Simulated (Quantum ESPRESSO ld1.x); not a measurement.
The numbers below are computed, except where a source is named.
Rn+, configuration [Xe] 4f14 5d8 6s2 6p5 6d2 (not the ground configuration). Level of theory: Dirac Kohn-Sham, HCTH/120, spin-unpolarised, spherical densities, point nucleus; open shells are shared between the two j in proportion to 2j + 1 (ld1.x of Quantum ESPRESSO 7.5).

Unscreened Slater integrals over Kohn-Sham orbitals (cm^-1). Large and small components are both included. Empty in this configuration: 7s1/2.

| integral | value |
|---|---|
| F0(6d5/2,6d5/2) | 56197 |
| F2(6d5/2,6d5/2) | 29382 |
| F4(6d5/2,6d5/2) | 19394 |
| F0(6d5/2,6d3/2) | 57296 |
| F2(6d5/2,6d3/2) | 29933 |
| G2(6d5/2,6d3/2) | 29888 |
| G4(6d5/2,6d3/2) | 19739 |
| F0(6d5/2,6p3/2) | 66938 |
| F2(6d5/2,6p3/2) | 30268 |
| G1(6d5/2,6p3/2) | 31624 |
| G3(6d5/2,6p3/2) | 19772 |
| F0(6d5/2,6p1/2) | 68450 |
| G3(6d5/2,6p1/2) | 15772 |
| F0(6d5/2,7s1/2) | 49476 |
| G2(6d5/2,7s1/2) | 20271 |
| F0(6d3/2,6d3/2) | 58473 |
| F2(6d3/2,6d3/2) | 30600 |
| F0(6d3/2,6p3/2) | 68987 |
| F2(6d3/2,6p3/2) | 32103 |
| G1(6d3/2,6p3/2) | 34964 |
| G3(6d3/2,6p3/2) | 21797 |
| F0(6d3/2,6p1/2) | 70683 |
| G1(6d3/2,6p1/2) | 28107 |
| F0(6d3/2,7s1/2) | 50122 |
| G2(6d3/2,7s1/2) | 19361 |
| F0(6p3/2,6p3/2) | 90631 |
| F2(6p3/2,6p3/2) | 49496 |
| F0(6p3/2,6p1/2) | 95356 |
| G2(6p3/2,6p1/2) | 50030 |
| F0(6p3/2,7s1/2) | 55269 |
| G1(6p3/2,7s1/2) | 6482.7 |
| F0(6p1/2,6p1/2) | 101250 |
| F0(6p1/2,7s1/2) | 56076 |
| G1(6p1/2,7s1/2) | 4271.5 |
| F0(7s1/2,7s1/2) | 45546 |

The calculation behind this took 1.2 s of wall time on one thread (processor not recorded).
